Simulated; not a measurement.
Reactions of CH₅AlOSiTe (`[TeH]C1[O][AlH][SiH2]1`).

Isolated molecules relaxed with PBE0-D4/def2-TZVP; ΔE leaves out vibrations. CCSD(T)/CBS is the MP2 limit (def2-TZVPP, def2-QZVPP) plus CCSD(T) − MP2 in def2-TZVPP, frozen cores. This one scheme is used for every species. Elements past krypton have def2 core potentials. For As, Te outer-core shells are correlated without core-valence functions, which leaves a few kJ/mol of doubt a bond. Scalar relativity is left out up to krypton. One conformer a species, not always the lowest.

```json
{"reaction": "`[TeH]C1[O][AlH][SiH2]1` + `NCF` → `NC(F)[TeH]` + `C1[O][AlH][SiH2]1`", "CCSD/CBS(def2) (kJ/mol)": "38"}
{"reaction": "`[TeH]C1[O][AlH][SiH2]1` + `C=C=O` → `O=C=C[TeH]` + `C1[O][AlH][SiH2]1`", "CCSD/CBS(def2) (kJ/mol)": "0"}
{"reaction": "`[TeH]C1[O][AlH][SiH2]1` + `OBO` → `OB(O)[TeH]` + `C1[O][AlH][SiH2]1`", "CCSD/CBS(def2) (kJ/mol)": "-51"}
{"reaction": "`[TeH]C1[O][AlH][SiH2]1` + `NBO` → `NB(O)[TeH]` + `C1[O][AlH][SiH2]1`", "CCSD/CBS(def2) (kJ/mol)": "-53"}
{"reaction": "`[TeH]C1[O][AlH][SiH2]1` + `N[AsH2]` → `N[AsH][TeH]` + `C1[O][AlH][SiH2]1`", "CCSD/CBS(def2) (kJ/mol)": "-88"}
```

(1) Give the CCSD(T)/CBS values in the same order. (Best estimate.)

Largest T1 diagnostic: 0.016, for `C=C=O`.

## Answers

(1) Computed: 40, 3, -48, -50, -85 kJ/mol.

Wall-clock times of runs on species here (5 to 10 atoms): PBE0-D4/def2-TZVPP single point (12 runs), 0.8 to 4.9 s each on 2 to 4 threads; PBE0-D4/def2-TZVP vibrational analysis (10 runs), 21 s to 2.2 min each on 2 threads. They ran on various AMD EPYC, Arm Neoverse and Intel Xeon processors (where recorded). Some hosts were shared with other jobs. The program was a development build.
